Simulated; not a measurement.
All-electron atom: Ra3+ in [Hg] 6p5.

Method: non-relativistic Kohn-Sham, LDA (Slater exchange, Perdew-Wang correlation), spin-polarised, spherical densities, point nucleus; open shells are filled with parallel spins first (spin-orbit coupling, left out, can overturn this in heavy ions); relativity is left out, which matters for an element this heavy; computed with a radial shooting solver on a logarithmic mesh with Libxc functionals.

Energy parts (hartree):
part                       energy
total                 -23086.8966
kinetic                23080.1709
electron-nucleus      -54743.8901
Hartree                 8971.7598
exchange-correlation    -394.9373

Orbitals (lengths in bohr, moments of r in powers of bohr; r(max) is where P^2 peaks):
[
 {"orbital": "1s up", "occ.": "1", "eigenvalue (hartree)": "-3363.606", "r(max)": "0.01142", "<r^2>": "0.0003951"},
 {"orbital": "1s down", "occ.": "1", "eigenvalue (hartree)": "-3363.605", "r(max)": "0.01142", "<r^2>": "0.0003951"},
 {"orbital": "2s up", "occ.": "1", "eigenvalue (hartree)": "-577.9672", "r(max)": "0.06186", "<r^2>": "0.006089"},
 {"orbital": "2s down", "occ.": "1", "eigenvalue (hartree)": "-577.9666", "r(max)": "0.06186", "<r^2>": "0.006089"},
 {"orbital": "2p up", "occ.": "3", "eigenvalue (hartree)": "-558.3798", "r(max)": "0.04788", "<r^2>": "0.004475"},
 {"orbital": "2p down", "occ.": "3", "eigenvalue (hartree)": "-558.3788", "r(max)": "0.04788", "<r^2>": "0.004475"},
 {"orbital": "3s up", "occ.": "1", "eigenvalue (hartree)": "-143.4968", "r(max)": "0.1678", "<r^2>": "0.03699"},
 {"orbital": "3s down", "occ.": "1", "eigenvalue (hartree)": "-143.4961", "r(max)": "0.1678", "<r^2>": "0.03699"},
 {"orbital": "3p up", "occ.": "3", "eigenvalue (hartree)": "-133.9879", "r(max)": "0.1573", "<r^2>": "0.03382"},
 {"orbital": "3p down", "occ.": "3", "eigenvalue (hartree)": "-133.9870", "r(max)": "0.1573", "<r^2>": "0.03382"},
 {"orbital": "3d up", "occ.": "5", "eigenvalue (hartree)": "-116.1712", "r(max)": "0.1228", "<r^2>": "0.02571"},
 {"orbital": "3d down", "occ.": "5", "eigenvalue (hartree)": "-116.1704", "r(max)": "0.1228", "<r^2>": "0.02571"},
 {"orbital": "4s up", "occ.": "1", "eigenvalue (hartree)": "-35.38832", "r(max)": "0.3683", "<r^2>": "0.1697"},
 {"orbital": "4s down", "occ.": "1", "eigenvalue (hartree)": "-35.38697", "r(max)": "0.3683", "<r^2>": "0.1697"},
 {"orbital": "4p up", "occ.": "3", "eigenvalue (hartree)": "-31.08393", "r(max)": "0.3655", "<r^2>": "0.1713"},
 {"orbital": "4p down", "occ.": "3", "eigenvalue (hartree)": "-31.08250", "r(max)": "0.3655", "<r^2>": "0.1713"},
 {"orbital": "4d up", "occ.": "5", "eigenvalue (hartree)": "-23.07083", "r(max)": "0.3539", "<r^2>": "0.1726"},
 {"orbital": "4d down", "occ.": "5", "eigenvalue (hartree)": "-23.06936", "r(max)": "0.3539", "<r^2>": "0.1726"},
 {"orbital": "4f up", "occ.": "7", "eigenvalue (hartree)": "-12.04374", "r(max)": "0.3038", "<r^2>": "0.1702"},
 {"orbital": "4f down", "occ.": "7", "eigenvalue (hartree)": "-12.04226", "r(max)": "0.3038", "<r^2>": "0.1701"},
 {"orbital": "5s up", "occ.": "1", "eigenvalue (hartree)": "-7.99604", "r(max)": "0.7719", "<r^2>": "0.7515"},
 {"orbital": "5s down", "occ.": "1", "eigenvalue (hartree)": "-7.99246", "r(max)": "0.7719", "<r^2>": "0.7511"},
 {"orbital": "5p up", "occ.": "3", "eigenvalue (hartree)": "-6.40335", "r(max)": "0.8006", "<r^2>": "0.8339"},
 {"orbital": "5p down", "occ.": "3", "eigenvalue (hartree)": "-6.39941", "r(max)": "0.8006", "<r^2>": "0.8333"},
 {"orbital": "5d up", "occ.": "5", "eigenvalue (hartree)": "-3.67354", "r(max)": "0.8779", "<r^2>": "1.100"},
 {"orbital": "5d down", "occ.": "5", "eigenvalue (hartree)": "-3.66779", "r(max)": "0.8778", "<r^2>": "1.097"},
 {"orbital": "5f up", "occ.": "0", "eigenvalue (hartree)": "-0.85543", "r(max)": "1.224", "<r^2>": "3.232"},
 {"orbital": "5f down", "occ.": "0", "eigenvalue (hartree)": "-0.83967", "r(max)": "1.217", "<r^2>": "3.218"},
 {"orbital": "6s up", "occ.": "1", "eigenvalue (hartree)": "-1.86709", "r(max)": "1.686", "<r^2>": "3.739"},
 {"orbital": "6s down", "occ.": "1", "eigenvalue (hartree)": "-1.84450", "r(max)": "1.684", "<r^2>": "3.741"},
 {"orbital": "6p up", "occ.": "3", "eigenvalue (hartree)": "-1.42952", "r(max)": "1.857", "<r^2>": "4.672"},
 {"orbital": "6p down", "occ.": "2", "eigenvalue (hartree)": "-1.40687", "r(max)": "1.856", "<r^2>": "4.694"},
 {"orbital": "7s up", "occ.": "0", "eigenvalue (hartree)": "-0.66318", "r(max)": "3.634", "<r^2>": "16.18"},
 {"orbital": "7s down", "occ.": "0", "eigenvalue (hartree)": "-0.65633", "r(max)": "3.655", "<r^2>": "16.41"}
]

The highest occupied level is 6p down at -38.283 eV. Virial ratio -V/T = 2.00029. The electron density at the nucleus is 4.904e+05 e/bohr^3.

The calculation behind this took 0.34 s (wall time) on one thread (processor not recorded).
